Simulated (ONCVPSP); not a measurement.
**Dy: ONCV pseudisation with PBE, scalar-relativistic reference atom.**

Input for ONCVPSP 4.0.1:

```
# ATOM AND REFERENCE CONFIGURATION
# atsym  z   nc   nv     iexc    psfile
  Dy 66.00    8    5        4      upf
#
#   n    l    f
    1    0    2.00
    2    0    2.00
    2    1    6.00
    3    0    2.00
    3    1    6.00
    3    2   10.00
    4    0    2.00
    4    1    6.00
    4    2   10.00
    4    3   10.00
    5    0    2.00
    5    1    6.00
    6    0    2.00
#
# PSEUDOPOTENTIAL AND OPTIMIZATION
# lmax
    3
#
#   l,   rc,      ep,       ncon, nbas, qcut
    0    2.00    0.00    3    7    5.30
    1    2.00    0.00    5   10    6.10
    2    0.55    0.00    5    9   18.90
    3    1.20    0.00    4    9   15.20
#
# LOCAL POTENTIAL
# lloc, lpopt,  rc(5),   dvloc0
    4    5    0.55    6.00
#
# VANDERBILT-KLEINMAN-BYLANDER PROJECTORs
# l, nproj, debl
    0    2    0.70
    1    2    0.90
    2    1    2.20
    3    2    3.00
#
# MODEL CORE CHARGE
# icmod, fcfact, rcfact
    0    0.00    0.00
#
# LOG DERIVATIVE ANALYSIS
# epsh1, epsh2, depsh
   -7.00    5.00    0.04
#
# OUTPUT GRID
# rlmax, drl
    6.00    0.01
#
# TEST CONFIGURATIONS
# ncnf
    4
# nvcnf
#   n    l    f
    5
    4    2   10.00
    4    3   10.00
    5    0    2.00
    5    1    6.00
    6    0    1.00
#
    5
    4    2   10.00
    4    3   10.00
    5    0    2.00
    5    1    6.00
    6    0    0.00
#
    5
    4    2   10.00
    4    3    9.00
    5    0    2.00
    5    1    6.00
    6    0    0.00
#
    6
    4    2   10.00
    4    3   10.00
    5    0    2.00
    5    1    6.00
    6    0    1.00
    5    2    1.00
#
```

Command:

```bash
oncvpsp.x < Dy.dat > Dy.out
```

Output (shortened: citation, most of the input echo, consistency checks and plot data are left out):

```
ONCVPSP  (Optimized Norm-Conservinng Vanderbilt PSeudopotential)
scalar-relativistic version 4.0.1

sratom123: lschfb convergence ERROR n,l,iter=   4   3   4
```

The run stopped because the all-electron bound-state solver failed for one shell.

The run took about 0.04 s on one core of a shared server CPU.
